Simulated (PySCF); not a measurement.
# Partners of BeF2

Gas-phase complexes of BeF2, each in one structure from a short search with a few starts, optimised by PBE0-D3(BJ)/def2-SVPD or PBE0-D3(BJ)/def2-TZVPD; other ways of binding may lie lower. Energies in kcal/mol, wB97M-D3(BJ)/def2-TZVPD, counterpoise-corrected (PySCF): interaction is complex less parts frozen as they stand in it, binding adds what it costs to deform them. Contacts are written partner···BeF2; electrostatic, Pauli and orbital are terms of the uncorrected same energy, whose rest is dispersion or correlation.

Frequency runs check only 3 of the 9 structures; these show no clear imaginary mode.

Question: Order these partners of BeF2 by binding energy, strongest first: acetonitrile, water, acetylene, formaldehyde, ammonia, fluoride, hydrogen cyanide, chloride, cyanide.

Answer: fluoride (-85.8), cyanide (-58.3), chloride (-49.5), ammonia (-28.3), water (-21.7), acetonitrile (-19.8), formaldehyde (-19.2), hydrogen cyanide (-15.5), acetylene (-9.2).
```tsv
partner	contact	distance (Å)	binding	interaction	electrostatic	Pauli	orbital
fluoride	F···Be	1.47	-85.8	-111.1	-128.5	72.6	-55.5
cyanide	N···Be	1.66	-58.3	-79.0	-91.3	58.1	-46.0
chloride	Cl···Be	1.99	-49.5	-70.8	-73.6	47.2	-43.9
ammonia	N···Be	1.76	-28.3	-39.0	-60.1	52.8	-31.2
water	O···Be	1.69	-21.7	-30.4	-47.4	43.9	-26.5
acetonitrile	N···Be	1.75	-19.8	-30.7	-42.2	41.4	-29.7
formaldehyde	O···Be	1.73	-19.2	-28.8	-42.6	41.8	-27.5
hydrogen cyanide	N···Be	1.79	-15.5	-24.0	-35.8	37.5	-25.5
acetylene	C···Be	2.22	-9.2	-16.3	-26.6	30.8	-19.6
```

Timing: 12 timed runs behind this (inputs of 4 to 9 atoms) took 12 s to 6.5 min of wall time each (median 29 s), on one thread of various AMD EPYC, Arm Neoverse and Intel Xeon processors. The hosts were shared, so the times are rough.
